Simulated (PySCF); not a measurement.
Point-charge models of `C=C[P@H](=O)CSC` against its computed dipole.

Coordinates (GFN2-xTB, Å) and charges (e) from the PBE0/pcSseg-1 density (PySCF):

```
atom       x       y       z  Mulliken      IAO  Hirshfeld  ESP-fitted
  C1  -3.051  -0.359  -0.050   -0.1112  -0.2567    -0.0616     -0.2372
  C2  -2.056  -0.171  -0.901   -0.4824  -0.4403    -0.1028     -0.4325
  P3  -0.383  -0.636  -0.401   +0.9181  +1.4183    +0.3984     +0.9853
  O4  -0.286  -1.265   0.917   -0.6171  -0.9232    -0.3799     -0.6344
  C5   0.652   0.870  -0.609   -0.5671  -0.6109    -0.1232     -0.5250
  S6   2.400   0.357  -0.605   -0.0567  +0.0846    -0.0017     -0.1402
  C7   2.654   0.125   1.174   -0.3859  -0.5093    -0.1219     -0.4891
  H8  -2.850  -0.796   0.916   +0.1495  +0.1727    +0.0542     +0.1696
  H9  -4.074  -0.103  -0.273   +0.1321  +0.1608    +0.0588     +0.1700
 H10  -2.194   0.256  -1.884   +0.1375  +0.1589    +0.0503     +0.1889
 H11   0.085  -1.426  -1.449   +0.0337  -0.0927    -0.0104     -0.0741
 H12   0.466   1.345  -1.570   +0.1818  +0.1727    +0.0521     +0.2089
 H13   0.478   1.579   0.202   +0.1867  +0.1683    +0.0528     +0.2252
 H14   2.573   1.086   1.675   +0.1416  +0.1497    +0.0430     +0.1799
 H15   3.657  -0.274   1.291   +0.1518  +0.1677    +0.0535     +0.2192
 H16   1.921  -0.578   1.554   +0.1876  +0.1793    +0.0380     +0.1854
```

Task: Form Σ q r in debye for every column and set it beside the full dipole.

Result: The full density gives (-1.63, 2.03, -1.46) D, 2.98 D in size; dipole vectors point from the negative to the positive end.

```tsv
scheme	μx	μy	μz	size (D)	share of the full size (%)	angle to the full dipole (°)
Mulliken	-0.88	0.75	-1.43	1.83	61	23
IAO	-0.66	1.92	-3.96	4.45	149	36
Hirshfeld	-0.62	1.37	-1.90	2.43	81	25
ESP-fitted	-1.59	2.08	-1.41	2.98	100	2
```

Task: Which set comes closest?

Result: Length of the difference vector: ESP-fitted 0.08 D, Hirshfeld 1.29 D, Mulliken 1.49 D, IAO 2.69 D. Closest: ESP-fitted. 

Task: What is left for the Hirshfeld atoms' own dipoles?

Result: The Hirshfeld atoms' densities add up to the full density, so μ = Σ q r + Σ (atomic dipoles). The atomic dipoles sum to (-1.63, 2.03, -1.46) − (-0.62, 1.37, -1.90) = (-1.01, 0.66, 0.44) D, 1.29 D in size.

Task: With the origin at the mean of the coordinates, (0.000, 0.001, -0.001) Å, which are the largest single terms, by size, of the IAO dipole along the direction of the full one?

Result: O4 +5.11, C7 +4.75, C2 -3.06, H15 -2.27, H16 -1.90 D; all 16 atoms together +3.60 D. The single terms depend on the origin, their sum doesn't.

Task: Give the size of the full dipole in other units.

Result: 2.98 D = 1.174 au = 0.621 e·Å = 9.95 × 10⁻³⁰ C·m.

The structure is a single GFN2-xTB conformer in the gas phase; no vibrational or solvent corrections.

Shape of the structure used: `[CH2:1]=[CH:2][P@H:3](=[O:4])[CH2:5][S:6][CH3:7]`: C1–C2–P3–O4 3°, C2–P3–C5–S6 -163°, P3–C5–S6–C7 -78°.

Time and hardware: the PBE0/pcSseg-1 NMR shielding run behind this (16 atoms in its input) took 73 s on one thread (processor not recorded).
